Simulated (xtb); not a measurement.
xtb input (GFN2-xTB):

```bash
xtb mol.xyz --gfn 2 --sp --chrg 0 --uhf 0
```
mol.xyz:
```
1

Yb     0.00000000     0.00000000     0.00000000
```

Output:

```
           -------------------------------------------------
          |                Calculation Setup                |
           -------------------------------------------------

           -------------------------------------------------
          |                 G F N 2 - x T B                 |
           -------------------------------------------------

        Reference                      10.1021/acs.jctc.8b01176
      * Hamiltonian:
        H0-scaling (s, p, d)           1.850000    2.230000    2.230000
        zeta-weighting                 0.500000
      * Dispersion:
        s8                             2.700000
        a1                             0.520000
        a2                             5.000000
        s9                             5.000000
      * Repulsion:
        kExp                           1.500000    1.000000
        rExp                           1.000000
      * Coulomb:
        alpha                          2.000000
        third order                    shell-resolved
        anisotropic                    true
        a3                             3.000000
        a5                             4.000000
        cn-shift                       1.200000
        cn-exp                         4.000000
        max-rad                        5.000000

          ...................................................
          :                      SETUP                      :
          :.................................................:
          :  # basis functions                  10          :
          :  # atomic orbitals                   9          :
          :  # shells                            3          :
          :  # electrons                         3          :
          :  max. iterations                   250          :
          :  Hamiltonian                  GFN2-xTB          :
          :  restarted?                      false          :
          :  GBSA solvation                  false          :
          :  PC potential                    false          :
          :  electronic temp.          300.0000000     K    :
          :  accuracy                    1.0000000          :
          :  -> integral cutoff          0.2500000E+02      :
          :  -> integral neglect         0.1000000E-07      :
          :  -> SCF convergence          0.1000000E-05 Eh   :
          :  -> wf. convergence          0.1000000E-03 e    :
          :  Broyden damping             0.4000000          :
          :  net charge                          0          :
          :  unpaired electrons                  0          :
          ...................................................

 iter      E             dE          RMSdq      gap      omega  full diag
   1     -0.8258336 -0.825834E+00  0.141E+01    0.00       0.0  T
   2     -0.8258336  0.000000E+00  0.113E+01    0.00       0.0  T
   3     -0.8258336  0.000000E+00  0.871E+00    0.00       0.0  T
   4     -0.8258336  0.000000E+00  0.697E+00    0.00       0.0  T
   5     -0.8258336  0.255351E-14  0.558E+00    0.00       0.0  T
   6     -0.8258336 -0.222045E-15  0.446E+00    0.00       0.0  T
   7     -0.8258336 -0.133227E-14  0.357E+00    0.00       0.0  T
   8     -0.8258336 -0.155431E-14  0.275E+00    0.00       0.0  T
   9     -0.8258336 -0.155431E-14  0.202E+00    0.00       0.0  T
  10     -0.8258336  0.432987E-14  0.141E+00    0.00       0.0  T
  11     -0.8258336 -0.544009E-14  0.914E-01    0.00       0.0  T
  12     -0.8258336  0.999201E-15  0.731E-01    0.00       0.0  T
  13     -0.8258336 -0.166533E-14  0.563E-01    0.00       0.0  T
  14     -0.8258336  0.466294E-14  0.451E-01    0.00       0.0  T
  15     -0.8258336 -0.399680E-14  0.347E-01    0.00       0.0  T
  16     -0.8258336 -0.111022E-14  0.278E-01    0.00       0.0  T
  17     -0.8258336  0.888178E-15  0.214E-01    0.00       0.0  T
  18     -0.8258336  0.244249E-14  0.157E-01    0.00       0.0  T
  19     -0.8258336  0.111022E-14  0.126E-01    0.00       0.0  T
  20     -0.8258336 -0.222045E-15  0.101E-01    0.00       0.0  T
  21     -0.8258336 -0.222045E-15  0.805E-02    0.00       0.0  T
  22     -0.8258336 -0.466294E-14  0.620E-02    0.00       0.0  T
  23     -0.8258336  0.333067E-14  0.456E-02    0.00       0.0  T
  24     -0.8258336  0.222045E-15  0.317E-02    0.00       0.0  T
  25     -0.8258336 -0.244249E-14  0.254E-02    0.00       0.0  T
  26     -0.8258336 -0.111022E-14  0.203E-02    0.00       0.0  T
  27     -0.8258336  0.999201E-15  0.156E-02    0.00       0.0  T
  28     -0.8258336 -0.122125E-14  0.115E-02    0.00       0.0  T
  29     -0.8258336  0.244249E-14  0.920E-03    0.00       0.0  T
  30     -0.8258336  0.244249E-14  0.708E-03    0.00       0.0  T
  31     -0.8258336 -0.244249E-14  0.566E-03    0.00       0.0  T
  32     -0.8258336 -0.244249E-14  0.453E-03    0.00       0.0  T
  33     -0.8258336  0.488498E-14  0.349E-03    0.00       0.0  T
  34     -0.8258336 -0.244249E-14  0.257E-03    0.00       0.0  T
  35     -0.8258336  0.133227E-14  0.205E-03    0.00       0.0  T
  36     -0.8258336 -0.255351E-14  0.158E-03    0.00       0.0  T
  37     -0.8258336  0.122125E-14  0.126E-03    0.00       0.0  T
  38     -0.8258336 -0.133227E-14  0.974E-04    0.00       0.0  T
  39     -0.8258336  0.366374E-14  0.779E-04    0.00       0.0  T

   *** convergence criteria satisfied after 39 iterations ***

         #    Occupation            Energy/Eh            Energy/eV
      -------------------------------------------------------------
         1        2.0000           -0.2818682              -7.6700
         2        0.2000           -0.2193456              -5.9687 (HOMO)
         3        0.2000           -0.2193456              -5.9687 (LUMO)
         4        0.2000           -0.2193456              -5.9687
         5        0.2000           -0.2193456              -5.9687
         6        0.2000           -0.2193456              -5.9687
         7                         -0.0348874              -0.9493
       ...                                ...                  ...
         9                         -0.0348874              -0.9493
      -------------------------------------------------------------
                  HL-Gap            0.0000000 Eh            0.0000 eV
             Fermi-level           -0.2359505 Eh           -6.4205 eV

 SCC (total)                   0 d,  0 h,  0 min,  0.001 sec
 SCC setup                      ...        0 min,  0.000 sec (  4.399%)
 Dispersion                     ...        0 min,  0.000 sec (  0.995%)
 classical contributions        ...        0 min,  0.000 sec (  0.277%)
 integral evaluation            ...        0 min,  0.000 sec ( 14.066%)
 iterations                     ...        0 min,  0.001 sec ( 72.844%)
 molecular gradient             ...        0 min,  0.000 sec (  4.312%)
 printout                       ...        0 min,  0.000 sec (  2.771%)

         :::::::::::::::::::::::::::::::::::::::::::::::::::::
         ::                     SUMMARY                     ::
         :::::::::::::::::::::::::::::::::::::::::::::::::::::
         :: total energy              -0.825833568309 Eh    ::
         :: gradient norm              0.000000000000 Eh/a0 ::
         :: HOMO-LUMO gap              0.000000000000 eV    ::
         ::.................................................::
         :: SCC energy                -0.825833568309 Eh    ::
         :: -> isotropic ES            0.001667050001 Eh    ::
         :: -> anisotropic ES          0.000000000000 Eh    ::
         :: -> anisotropic XC         -0.000000000000 Eh    ::
         :: -> dispersion              0.000000000000 Eh    ::
         :: repulsion energy           0.000000000000 Eh    ::
         :: add. restraining           0.000000000000 Eh    ::
         :: total charge              -0.000000000164 e     ::
Note: The following floating-point exceptions are signalling: IEEE_DENORMAL
normal termination of xtb
         :::::::::::::::::::::::::::::::::::::::::::::::::::::

           -------------------------------------------------
          |                Property Printout                |
           -------------------------------------------------

    * Orbital Energies and Occupations

         #    Occupation            Energy/Eh            Energy/eV
      -------------------------------------------------------------
         1        2.0000           -0.2818682              -7.6700
         2        0.2000           -0.2193456              -5.9687 (HOMO)
         3        0.2000           -0.2193456              -5.9687 (LUMO)
         4        0.2000           -0.2193456              -5.9687
         5        0.2000           -0.2193456              -5.9687
         6        0.2000           -0.2193456              -5.9687
         7                         -0.0348874              -0.9493
         8                         -0.0348874              -0.9493
         9                         -0.0348874              -0.9493
      -------------------------------------------------------------
                  HL-Gap            0.0000000 Eh            0.0000 eV
             Fermi-level           -0.2359505 Eh           -6.4205 eV

     #   Z          covCN         q      C6AA      α(0)
     1  70 Yb       0.000    -0.000  2494.822   163.738

 Mol. C6AA /au·bohr⁶  :       2494.821523
 Mol. C8AA /au·bohr⁸  :     537372.569736
 Mol. α(0) /au        :        163.737907

Wiberg/Mayer (AO) data.
largest (>0.10) Wiberg bond orders for each atom

 ---------------------------------------------------------------------------
     #   Z sym  total        # sym  WBO       # sym  WBO       # sym  WBO
 ---------------------------------------------------------------------------
     1  70 Yb   0.000
 ---------------------------------------------------------------------------

molecular dipole:
                 x           y           z       tot (Debye)
 q only:        0.000       0.000       0.000
   full:        0.000       0.000       0.000       0.000
molecular quadrupole (traceless):
                xx          xy          yy          xz          yz          zz
 q only:        0.000       0.000       0.000       0.000       0.000       0.000
  q+dip:        0.000       0.000       0.000       0.000       0.000       0.000
   full:       -0.000      -0.000       0.000       0.000      -0.000       0.000

           -------------------------------------------------
          | TOTAL ENERGY               -0.825833568309 Eh   |
          | GRADIENT NORM               0.000000000000 Eh/α |
          | HOMO-LUMO GAP               0.000000000000 eV   |
           -------------------------------------------------

------------------------------------------------------------------------
------------------------------------------------------------------------
 total:
 SCF:
```

GFN2-xTB keeps the 4f shell in the core and gives every lanthanide three valence electrons. The atom is therefore run as 6s² 5d¹, despite `--uhf 0`, with one electron spread over the five d orbitals, and the zero gap comes from that partly filled shell. The real Yb atom has a closed-shell 4f¹⁴ 6s² ground state.
